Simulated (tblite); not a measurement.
Input of a run (GFN2-xTB geometry optimisation, gas phase (tblite 0.8.0)), started from a force field or distance geometry:
```
{"job": {"kind": "relax", "xc": "GFN2-xTB", "basis": "xTB"}, "charge": 0, "multiplicity": 1}
C     -2.454200     1.470900    -0.572000
N     -1.940700     0.385400     0.175200
Si    -2.691100    -1.160100    -0.138800
Si    -0.192500     0.390900     0.400900
N      0.623800    -0.607100    -0.828500
C      1.883900    -0.731700    -0.803500
C      2.766800    -0.122800     0.187000
N      4.176400    -0.312100     0.162300
O      2.331700     0.601400     1.139400
H     -3.526900     1.612200    -0.264000
H     -1.945500     2.435600    -0.401300
H     -2.511700     1.255900    -1.664700
H     -3.747100    -0.898100    -1.163900
H     -3.328000    -1.614100     1.119500
H     -1.699000    -2.091900    -0.641200
H      0.386100     1.738200     0.496800
H      0.090900    -0.267500     1.711800
H      2.371900    -1.344200    -1.569200
H      4.705700    -0.867000     0.861600
H      4.694300     0.136800    -0.620100
```

Output (eV, eV/Å):
```
step      E/eV     max force
  0    -770.36651    4.436
  1    -770.66958    3.483
  2    -770.80647    0.771
  3    -770.88126    0.759
  4    -771.06259    1.174
  5    -771.14626    0.962
  6    -771.21937    0.995
  7    -771.29523    1.237
  8    -771.37532    1.026
  9    -771.42491    0.627
 10    -771.46229    0.427
 11    -771.50332    0.970
 12    -771.55419    0.814
 13    -771.62140    0.629
 14    -771.66280    0.563
 15    -771.69961    0.621
 16    -771.72860    0.476
 17    -771.74756    0.410
 18    -771.76632    0.397
 19    -771.78480    0.352
 20    -771.80059    0.307
 21    -771.80842    0.249
 22    -771.81242    0.173
 23    -771.81599    0.157
 24    -771.82136    0.180
 25    -771.82529    0.162
 26    -771.82834    0.138
 27    -771.83087    0.121
 28    -771.83274    0.113
 29    -771.83389    0.080
 30    -771.83479    0.068
 31    -771.83576    0.084
 32    -771.83694    0.119
 33    -771.83819    0.100
 34    -771.83938    0.084
 35    -771.84046    0.070
 36    -771.84153    0.086
 37    -771.84254    0.068
 38    -771.84344    0.069
 39    -771.84416    0.059
 40    -771.84491    0.070
 41    -771.84578    0.079
 42    -771.84676    0.079
 43    -771.84770    0.084
 44    -771.84851    0.072
 45    -771.84922    0.058
 46    -771.84989    0.061
 47    -771.85043    0.053
 48    -771.85078    0.050
 49    -771.85102    0.038
 50    -771.85125    0.042
 51    -771.85159    0.042
 52    -771.85193    0.048
 53    -771.85226    0.050
 54    -771.85251    0.036
 55    -771.85267    0.027
 56    -771.85276    0.022
 57    -771.85284    0.026
 58    -771.85295    0.033
 59    -771.85310    0.034
 60    -771.85329    0.033
 61    -771.85347    0.031
 62    -771.85362    0.036
 63    -771.85379    0.038
 64    -771.85401    0.042
 65    -771.85434    0.044
 66    -771.85480    0.056
 67    -771.85545    0.068
 68    -771.85637    0.089
 69    -771.85744    0.100
 70    -771.85834    0.088
 71    -771.85914    0.073
 72    -771.86004    0.108
 73    -771.86109    0.120
 74    -771.86265    0.139
 75    -771.86495    0.134
 76    -771.86791    0.106
 77    -771.86947    0.115
 78    -771.87178    0.137
 79    -771.87338    0.132
 80    -771.87532    0.091
 81    -771.87697    0.105
 82    -771.87950    0.171
 83    -771.88129    0.112
 84    -771.88310    0.092
 85    -771.88440    0.117
 86    -771.88558    0.075
 87    -771.88638    0.067
 88    -771.88792    0.082
 89    -771.88924    0.101
 90    -771.89058    0.097
 91    -771.89159    0.072
 92    -771.89257    0.098
 93    -771.89366    0.104
 94    -771.89500    0.095
 95    -771.89677    0.076
 96    -771.89789    0.080
 97    -771.89999    0.090
 98    -771.90192    0.105
 99    -771.90383    0.111
100    -771.90555    0.104
101    -771.90757    0.101
102    -771.91006    0.132
103    -771.91285    0.155
104    -771.91470    0.149
105    -771.91774    0.116
106    -771.92010    0.067
107    -771.92207    0.102
108    -771.92336    0.112
109    -771.92465    0.099
110    -771.92649    0.136
111    -771.92822    0.113
112    -771.92970    0.125
113    -771.93061    0.064
114    -771.93115    0.061
115    -771.93161    0.053
116    -771.93208    0.063
117    -771.93281    0.076
118    -771.93353    0.068
119    -771.93429    0.072
120    -771.93490    0.043
121    -771.93526    0.051
122    -771.93551    0.037
123    -771.93587    0.036
124    -771.93626    0.045
125    -771.93674    0.055
126    -771.93727    0.065
127    -771.93779    0.050
128    -771.93823    0.064
129    -771.93862    0.043
130    -771.93910    0.046
131    -771.93976    0.054
132    -771.94050    0.079
133    -771.94112    0.075
134    -771.94191    0.061
135    -771.94264    0.073
136    -771.94339    0.065
137    -771.94440    0.082
138    -771.94542    0.079
139    -771.94613    0.061
140    -771.94691    0.068
141    -771.94755    0.066
142    -771.94823    0.067
143    -771.94871    0.048
144    -771.94932    0.055
145    -771.95003    0.060
146    -771.95054    0.049
147    -771.95091    0.030
148    -771.95114    0.046
149    -771.95128    0.034
150    -771.95140    0.033
151    -771.95152    0.032
152    -771.95166    0.022
153    -771.95180    0.025
154    -771.95196    0.031
155    -771.95212    0.030
156    -771.95229    0.025
157    -771.95243    0.040
158    -771.95252    0.035
159    -771.95260    0.025
160    -771.95265    0.016
161    -771.95269    0.016
162    -771.95273    0.012
163    -771.95276    0.010
```

Q: Summarise the run.

A: The energy falls by 153.0 kJ/mol over 163 L-BFGS steps, the largest force on an atom goes from 4.44 to 0.010 eV/Å, and the atoms move by 0.912 Å rms after alignment. The bond that changes most is C7–N8 (amide carbonyl carbon to amide nitrogen), which shortens by 0.075 Å. Bonds longer at the end by more than 0.005 Å: 2 of 19; shorter: 15. Among the angles that change most is Si3–N2–Si4, from 116.9° to 129.3°. Among the dihedrals that turn most is C1–N2–Si4–H16, from 33° to -55°. The energy never rose by more than 1e-5 eV on the way. The first step brought 19 % of the lowering.

Q: What are the final bond lengths?

A: C1–N2 1.443 Å, N2–Si3 1.732 Å, N2–Si4 1.737 Å, Si4–N5 1.743 Å, N5=C6 1.246 Å, C6–C7 1.495 Å, C7–N8 1.347 Å, C7=O9 1.215 Å, C1–H10 1.095 Å, C1–H11 1.091 Å, C1–H12 1.088 Å, Si3–H13 1.473 Å, Si3–H14 1.472 Å, Si3–H15 1.455 Å, Si4–H16 1.463 Å, Si4–H17 1.464 Å, C6–H18 1.091 Å, N8–H19 1.008 Å, N8–H20 1.004 Å. Numbering counts from 1 in the input's order; the species is `CN([SiH3])[SiH2]/N=C\C(N)=O`.

On one thread of an Arm Neoverse N1, no GPU, shared host with 64 logical CPUs at a one-minute load of 61, this took 2.7 s of wall time.

GFN2-xTB frequencies show an imaginary mode (85i cm⁻¹), so the point is no minimum at that level.

All values are computed, not measured.
